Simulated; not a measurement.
Calculated with an electronic-structure code (gas phase, PBE0-D4/def2-TZVP geometries, no zero-point term in ΔE). CCSD(T)/CBS is the MP2 limit (def2-TZVPP, def2-QZVPP) plus CCSD(T) − MP2 in def2-TZVPP, frozen cores. This one scheme is used for every species. DFT in def2-TZVPP. B3LYP here is the variant with VWN-RPA as its local correlation; programs differ in this. HSE06 is defined as in plane-wave codes. For Ga outer-core shells are correlated without core-valence functions, which leaves a few kJ/mol of doubt a bond. Scalar relativity is left out up to krypton. Each species was taken in one conformer, which may not be the lowest. Close contacts that the SMILES don't draw, and that count in the energies: S···Ga 2.67 Å in `[CH3][GaH][CH2]S`; Ga···S 2.62 Å in `S[CH2][GaH2]`.

`[CH3][GaH][CH2]S` + H₂ → `S[CH2][GaH2]` + CH₄  (hydrogenolysis of a Ga–C bond)

```json
{"level": "LDA (SPW92)", "ΔE (kJ/mol)": "-37.6", "difference from CCSD(T)/CBS": "-5.9"}
{"level": "PBE-D4", "ΔE (kJ/mol)": "-34.6", "difference from CCSD(T)/CBS": "-2.9"}
{"level": "revPBE-D4", "ΔE (kJ/mol)": "-31.7", "difference from CCSD(T)/CBS": "0.0"}
{"level": "BLYP-D4", "ΔE (kJ/mol)": "-35.0", "difference from CCSD(T)/CBS": "-3.3"}
{"level": "r2SCAN-D4", "ΔE (kJ/mol)": "-36.6", "difference from CCSD(T)/CBS": "-4.9"}
{"level": "B97M-V", "ΔE (kJ/mol)": "-51.3", "difference from CCSD(T)/CBS": "-19.6"}
{"level": "PBE0-D4", "ΔE (kJ/mol)": "-37.6", "difference from CCSD(T)/CBS": "-5.9"}
{"level": "B3LYP-D4", "ΔE (kJ/mol)": "-38.3", "difference from CCSD(T)/CBS": "-6.6"}
{"level": "r2SCANh-D4", "ΔE (kJ/mol)": "-37.3", "difference from CCSD(T)/CBS": "-5.6"}
{"level": "HSE06-D4", "ΔE (kJ/mol)": "-37.6", "difference from CCSD(T)/CBS": "-5.9"}
{"level": "BHLYP-D4", "ΔE (kJ/mol)": "-42.4", "difference from CCSD(T)/CBS": "-10.7"}
{"level": "CAM-B3LYP-D4", "ΔE (kJ/mol)": "-41.5", "difference from CCSD(T)/CBS": "-9.8"}
{"level": "ωB97M-V", "ΔE (kJ/mol)": "-37.1", "difference from CCSD(T)/CBS": "-5.4"}
{"level": "B2PLYP", "ΔE (kJ/mol)": "-40.0", "difference from CCSD(T)/CBS": "-8.3"}
{"level": "PBE-QIDH", "ΔE (kJ/mol)": "-37.1", "difference from CCSD(T)/CBS": "-5.4"}
{"level": "PBE", "ΔE (kJ/mol)": "-39.5", "difference from CCSD(T)/CBS": "-7.8"}
{"level": "revPBE", "ΔE (kJ/mol)": "-40.9", "difference from CCSD(T)/CBS": "-9.2"}
{"level": "BLYP", "ΔE (kJ/mol)": "-44.5", "difference from CCSD(T)/CBS": "-12.8"}
{"level": "r2SCAN", "ΔE (kJ/mol)": "-38.1", "difference from CCSD(T)/CBS": "-6.4"}
{"level": "PBE0", "ΔE (kJ/mol)": "-42.0", "difference from CCSD(T)/CBS": "-10.3"}
{"level": "r2SCANh", "ΔE (kJ/mol)": "-39.0", "difference from CCSD(T)/CBS": "-7.3"}
{"level": "r2SCAN0", "ΔE (kJ/mol)": "-40.3", "difference from CCSD(T)/CBS": "-8.6"}
{"level": "HSE06", "ΔE (kJ/mol)": "-41.8", "difference from CCSD(T)/CBS": "-10.1"}
{"level": "BHLYP", "ΔE (kJ/mol)": "-49.3", "difference from CCSD(T)/CBS": "-17.6"}
{"level": "LC-ωPBE", "ΔE (kJ/mol)": "-41.7", "difference from CCSD(T)/CBS": "-10.0"}
{"level": "RPA@PBE/def2-TZVPP", "ΔE (kJ/mol)": "-34.0", "difference from CCSD(T)/CBS": "-2.3"}
{"level": "HF/def2-SVP", "ΔE (kJ/mol)": "-64.2", "difference from CCSD(T)/CBS": "-32.5"}
{"level": "MP2/def2-SVP", "ΔE (kJ/mol)": "-39.9", "difference from CCSD(T)/CBS": "-8.2"}
{"level": "CCSD/def2-SVP", "ΔE (kJ/mol)": "-49.0", "difference from CCSD(T)/CBS": "-17.3"}
{"level": "CCSD(T)/def2-SVP", "ΔE (kJ/mol)": "-46.3", "difference from CCSD(T)/CBS": "-14.6"}
{"level": "HF/def2-TZVPP", "ΔE (kJ/mol)": "-58.3", "difference from CCSD(T)/CBS": "-26.6"}
{"level": "MP2/def2-TZVPP", "ΔE (kJ/mol)": "-27.5", "difference from CCSD(T)/CBS": "4.2"}
{"level": "SCS-MP2/def2-TZVPP", "ΔE (kJ/mol)": "-33.7", "difference from CCSD(T)/CBS": "-2.0"}
{"level": "CCSD/def2-TZVPP", "ΔE (kJ/mol)": "-37.8", "difference from CCSD(T)/CBS": "-6.1"}
{"level": "CCSD(T)/def2-TZVPP", "ΔE (kJ/mol)": "-33.8", "difference from CCSD(T)/CBS": "-2.1"}
{"level": "MP2/def2-QZVPP", "ΔE (kJ/mol)": "-26.4", "difference from CCSD(T)/CBS": "5.3"}
{"level": "SCS-MP2/def2-QZVPP", "ΔE (kJ/mol)": "-32.8", "difference from CCSD(T)/CBS": "-1.1"}
{"level": "HF/CBS(def2)", "ΔE (kJ/mol)": "-58.8", "difference from CCSD(T)/CBS": "-27.1"}
{"level": "MP2/CBS(def2)", "ΔE (kJ/mol)": "-25.3", "difference from CCSD(T)/CBS": "6.4"}
{"level": "CCSD/CBS(def2)", "ΔE (kJ/mol)": "-35.7", "difference from CCSD(T)/CBS": "-4.0"}
{"level": "CCSD(T)/CBS", "ΔE (kJ/mol)": "-31.7", "difference from CCSD(T)/CBS": "0"}
```

Largest T1 diagnostic among the species: 0.013.

From BLYP to BHLYP (50 % exact exchange), in def2-TZVPP and without D4, ΔE moves by −4.8 kJ/mol. The D4 term adds +7.7 kJ/mol with B3LYP and +4.4 kJ/mol with PBE0; it sums over pairs of atoms, weighted by their polarisabilities, and B3LYP, whose exchange is more repulsive, gets the larger term.

CCSD(T)/CBS has its own doubt, a few kJ/mol and more with outer-core shells, so smaller differences from it don't rank the levels.

Wall-clock times of runs on species here (2 to 11 atoms): BLYP-D4/def2-TZVPP single point (4 runs), 0.1 to 2.1 s each on 2 to 4 threads; CCSD(T)/def2-SVP single point (4 runs), 0.1 to 7 s each on 2 to 4 threads; CCSD(T)/def2-QZVPP single point (2 runs), 0.15 to 4.8 s each on 2 threads; r2SCAN-D4/def2-TZVPP single point (4 runs), 0.2 to 6 s each on 2 to 4 threads; PBE0-D4/def2-TZVP relaxation (4 runs), 0.15 to 55 s each on 2 to 4 threads; PBE0-D4/def2-TZVP vibrational analysis (4 runs), 0.15 s to 2.6 min each on 2 to 4 threads. They ran on Arm Neoverse V1 or Arm Neoverse V2 (where recorded). Some hosts were shared with other jobs. The program was a development build.
